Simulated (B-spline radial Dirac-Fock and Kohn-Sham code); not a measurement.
Neutral flerovium: differential elastic cross section for positrons at 59.2 keV

Method: relativistic (Dirac) partial waves in the static field of the Dirac-Fock atom, without polarisation or absorption potentials. Computed with a radial atomic solver.

```
θ (°)  dσ/dΩ (a₀²/sr)  Sherman function
    5            6.41             0.000
   10           0.730             0.001
   15           0.191             0.001
   20          0.0735             0.002
   25          0.0350             0.003
   30          0.0188             0.003
   35          0.0110             0.004
   40         0.00686             0.005
   45         0.00453             0.005
   50         0.00313             0.006
   55         0.00225             0.007
   60         0.00167             0.007
   65         0.00127             0.008
   70        0.000994             0.008
   75        0.000792             0.008
   80        0.000643             0.009
   85        0.000531             0.009
   90        0.000445             0.009
   95        0.000378             0.009
  100        0.000326             0.009
  105        0.000284             0.009
  110        0.000251             0.008
  115        0.000223             0.008
  120        0.000201             0.008
  125        0.000183             0.007
  130        0.000168             0.007
  135        0.000156             0.006
  140        0.000146             0.006
  145        0.000137             0.005
  150        0.000130             0.005
  155        0.000125             0.004
  160        0.000121             0.003
  165        0.000118             0.002
  170        0.000115             0.002
  175        0.000114             0.001
```

The total elastic cross section is 1.59 a₀², the first transport cross section 0.0123 a₀² and the second, weighted with (3/2) sin²θ, 0.0291 a₀². The mean deflection is ⟨1 − cos θ⟩ = 0.00778, and 0.089 % of the collisions scatter beyond 90°.
